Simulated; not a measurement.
Program: an electronic-structure code. Geometries: PBE0-D4/def2-TZVP. ΔE: electronic, gas phase. CBS: MP2 limit from def2 TZ/QZ plus the TZ coupled-cluster correction, frozen cores. This one scheme is used for every species. Functionals use def2-TZVPP. def2 core potentials past Kr. For Sn outer-core shells are correlated without core-valence functions, which leaves a few kJ/mol of doubt a bond. Each species was taken in one conformer, which may not be the lowest.

Reaction (substitution at a C–F bond): `FCC(F)(F)F` + `C[O][SnH]([CH3])[OH]` → `C[O][SnH]([CH3])[O]CC(F)(F)F` + H–F

```tsv
species	ωB97X-V energy (Eh)
`FCC(F)(F)F`	-476.84900
`C[O][SnH]([CH3])[OH]`	-445.80028
`C[O][SnH]([CH3])[O]CC(F)(F)F`	-822.20217
H–F	-100.45411
```

Question: Work out ΔE.

Answer: ΔE = (-822.20217) + (-100.45411) − (-476.84900) − (-445.80028) = -0.00700 Eh = -4.4 kcal/mol. CCSD(T)/CBS gives -6.6 kcal/mol.

Largest T1 diagnostic among the species: 0.013.

From PBE to PBE0 (25 % exact exchange), in def2-TZVPP and without D4, ΔE moves by −0.7 kcal/mol. The D4 term adds −3.9 kcal/mol with B3LYP and −2.3 kcal/mol with PBE0; it sums over pairs of atoms, weighted by their polarisabilities, and B3LYP, whose exchange is more repulsive, gets the larger term. In def2-TZVPP, CCSD(T) changes the Hartree–Fock value by −5.8 kcal/mol (the triples alone add −0.8 kcal/mol) and MP2 changes it by −6.6 kcal/mol.

B3LYP here is the variant with VWN-RPA as its local correlation; programs differ in this.

Wall times of runs on species here (2 to 19 atoms): PBE0-D4/def2-TZVPP single point (4 runs), 0.15 to 47 s each on 2 to 6 threads, plus one NVIDIA H100 GPU for 2 of the runs; PBE0-D4/def2-TZVP relaxation (4 runs), 0.76 s to 2.2 min each on 2 to 6 threads, plus one NVIDIA H100 GPU for 2 of the runs. The processor was AMD EPYC 7R13 (where recorded). Some hosts and some GPUs were shared, so the times are rough. The program was a development build.
